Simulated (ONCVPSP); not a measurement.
## molybdenum ONCV: all-electron and pseudo phase curves

* Element: Mo (Z = 42)
* Generator: ONCVPSP 4.0.1
* Type: optimised norm-conserving Vanderbilt (ONCV)
* Functional: PBE
* Relativity: scalar-relativistic
* Frozen core: [Ar] 3d10
* Valence charge: 14
* Reference configuration: 4s2 4p6 4d6
* Partial waves: 4s: rc 1.90 bohr, ncon 4, nbas 8, qcut 7.3 1/bohr, 3 projectors, debl 1.6 Ha; 4p: rc 1.70 bohr, ncon 4, nbas 7, qcut 8.1 1/bohr, 2 projectors, debl 2.2 Ha; 4d: rc 2.45 bohr, ncon 3, nbas 8, qcut 5.5 1/bohr, 2 projectors, debl 2.8 Ha
* Local potential: polynomial inside 1.35 bohr (lpopt 5, dvloc0 3 Ha)
* Core correction: Teter function, fcfact 4, rcfact 1.35

In the s channel the program set the typed energies aside and used -2.286, 0.250, 1.850 Ha.

The phase is arctan(r·R′/R) of the radial function R(r), unwrapped; energies in Ha, scanned from -4 to 5 Ha. A pole is an energy at which the radial function vanishes at the test radius. The pseudo phase is shifted by a multiple of π to meet the all-electron one at the reference energy, and phase errors are pseudo minus all-electron; the curves can meet again beyond the range given. Levels narrower than the energy grid can be missing from the lists of poles.

**Question.** For each channel, where are the poles, and over which energies does the pseudopotential scatter like the atom?

**Answer.**

| channel | radius (bohr) | reference energy (Ha) | poles, all-electron | poles, pseudo | unbroken range about the reference energy with phases within 0.05 rad | phase error 1 Ha above the reference energy (rad) |
| --- | --- | --- | --- | --- | --- | --- |
| s | 1.93 | -2.29 | -2.04, 4.59 | -2.04, 4.60 | the whole range | +0.000 |
| p | 1.73 | -1.34 | -0.58 | -0.58 | the whole range | -0.000 |
| d | 2.49 | -0.08 | 0.26, 3.58 | 0.26, 3.57 | the whole range | -0.003 |

Phases in the s channel:

| E (Ha) | all-electron | pseudo |
| --- | --- | --- |
| -3.98 | 1.265 | 1.265 |
| -3.74 | 1.236 | 1.236 |
| -3.50 | 1.195 | 1.195 |
| -3.26 | 1.130 | 1.130 |
| -3.02 | 1.008 | 1.008 |
| -2.78 | 0.684 | 0.684 |
| -2.54 | -0.482 | -0.482 |
| -2.30 | -1.325 | -1.325 |
| -2.06 | -1.560 | -1.560 |
| -1.82 | -1.667 | -1.667 |
| -1.58 | -1.736 | -1.736 |
| -1.34 | -1.792 | -1.792 |
| -1.10 | -1.845 | -1.845 |
| -0.86 | -1.901 | -1.901 |
| -0.62 | -1.966 | -1.966 |
| -0.38 | -2.048 | -2.048 |
| -0.14 | -2.160 | -2.160 |
| 0.10 | -2.322 | -2.322 |
| 0.34 | -2.571 | -2.571 |
| 0.58 | -2.944 | -2.944 |
| 0.82 | -3.397 | -3.397 |
| 1.06 | -3.786 | -3.786 |
| 1.30 | -4.050 | -4.050 |
| 1.54 | -4.220 | -4.220 |
| 1.78 | -4.333 | -4.333 |
| 2.02 | -4.413 | -4.413 |
| 2.26 | -4.473 | -4.473 |
| 2.50 | -4.518 | -4.518 |
| 2.74 | -4.555 | -4.555 |
| 2.98 | -4.585 | -4.585 |
| 3.22 | -4.611 | -4.611 |
| 3.46 | -4.633 | -4.633 |
| 3.70 | -4.652 | -4.652 |
| 3.94 | -4.670 | -4.670 |
| 4.18 | -4.686 | -4.686 |
| 4.42 | -4.702 | -4.702 |
| 4.66 | -4.716 | -4.716 |
| 4.90 | -4.731 | -4.730 |

The ONCVPSP run behind this needed 3.2 s of wall time on one thread (processor not recorded).
